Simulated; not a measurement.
Consider the isomerisation: `BC([SiH3])Br` → `B[SiH2]CBr`.

Isolated molecules relaxed with PBE0-D4/def2-TZVP; ΔE leaves out vibrations. CBS: MP2 limit from def2 TZ/QZ plus the TZ coupled-cluster correction, frozen cores. DFT in def2-TZVPP. B3LYP here is the variant with VWN-RPA as its local correlation; programs differ in this. For Br outer-core shells are correlated without core-valence functions, which leaves a few kJ/mol of doubt a bond. Scalar relativity is left out up to krypton. Each species was taken in one conformer, which may not be the lowest.

`BC([SiH3])Br`:

Z-matrix (Å, degrees):
```
C
Si 1 1.909
Br 1 1.953 2 105.4
B 1 1.529 2 106.7 3 -124.4
H 1 1.092 2 105.2 3 113.2
H 2 1.482 1 109.5 3 65.0
H 2 1.481 1 107.7 3 -55.2
H 2 1.487 1 109.5 3 -174.6
H 4 1.193 1 122.0 2 96.5
H 4 1.198 1 117.5 2 -78.6
```

`B[SiH2]CBr`:

Z-matrix (Å, degrees):
```
Si
C 1 1.884
B 1 2.011 2 113.4
H 1 1.490 2 108.5 3 121.2
H 1 1.490 2 108.6 3 -121.4
Br 2 1.946 1 110.8 3 -179.9
H 2 1.090 1 112.2 3 61.3
H 2 1.090 1 112.2 3 -61.1
H 3 1.196 1 123.7 2 0.5
H 3 1.197 1 119.1 2 -179.6
```

```
         level  ΔE (kcal/mol)
      B3LYP-D4           10.7
        B2PLYP           10.5
         B3LYP            9.7
MP2/def2-QZVPP           12.3
```

Task: What does CCSD(T)/CBS give? (An estimate is asked.)

Result: the program gave: +10.6 kcal/mol. The listed levels differ from it by 0.1, -0.1, -0.9, 1.7 kcal/mol.

Largest T1 diagnostic among the species: 0.010.

In def2-TZVPP, CCSD(T) changes the Hartree–Fock value by +1.7 kcal/mol (the triples alone add +0.5 kcal/mol) and MP2 changes it by +3.5 kcal/mol. The D4 term adds +1.0 kcal/mol with B3LYP and +0.5 kcal/mol with PBE0; it sums over pairs of atoms, weighted by their polarisabilities, and B3LYP, whose exchange is more repulsive, gets the larger term.

CCSD(T)/CBS has its own doubt, a few kJ/mol and more with outer-core shells, so smaller differences from it don't rank the levels.

Wall times of runs on species here (10 atoms): PBE0-D4/def2-TZVPP single point (2 runs), 3.2 s each; B3LYP-D4/def2-TZVPP single point (2 runs), 4.8 s each; MP2/def2-QZVPP single point (2 runs), 22 s each; PBE0-D4/def2-TZVP relaxation (2 runs), 27 to 28 s each; CCSD(T)/def2-TZVPP single point (2 runs), 2.1 to 2.3 min each. They ran on 4 threads of Arm Neoverse V1 or Arm Neoverse V2. The hosts were shared with other jobs. The program was a development build.
